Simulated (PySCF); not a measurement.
# Sg⁹⁹⁺: ionisation energy

Sg⁹⁹⁺ [He] 2s2 2p3 [2p1/2^2 2p3/2^1, M_J = 3/2] → Sg¹⁰⁰⁺ [He] 2s2 2p2 [2p1/2^2, M_J = 0], as a difference of total energies. Computed with PySCF 2.14 in an uncontracted even-tempered set (16 s from 110 bohr⁻², ratio 2.4; 14 p from 150 bohr⁻², ratio 2.4; 5 d from 480 bohr⁻², ratio 2.6; 4 f from 710 bohr⁻², ratio 2.6), with the two-component X2C-1e Hamiltonian. Correlated levels: nothing frozen; the 26 highest virtual spinors dropped. "Screened" scales the spin-orbit matrix elements by Boettger's factors to mimic the two-electron term; Breit and QED terms are absent.

```tsv
method	ionisation energy (eV)
GHF (spin-free)	38178.9
GMP2 (spin-free)	38179.7
GHF (screened spin-orbit)	36100.8
GMP2 (screened spin-orbit)	36101.8
```

For this ion Breit and QED terms and the two-electron picture change, all absent here, outweigh the correlation shift from GHF to GMP2.

The spin-free rows relax to the high-spin LS determinant and lack the spin-orbit shift.

The labels give the starting determinants; with spin-orbit coupling the two ends relaxed to ⟨J²⟩ = 3.75, ⟨L²⟩ = 2.70, ⟨S²⟩ = 1.47 and ⟨J²⟩ = 0.00, ⟨L²⟩ = 1.33, ⟨S²⟩ = 1.33.

For comparison: 36100 ± 500 eV (theoretical estimate listed by NIST; NIST Atomic Spectra Database, ionization energies).
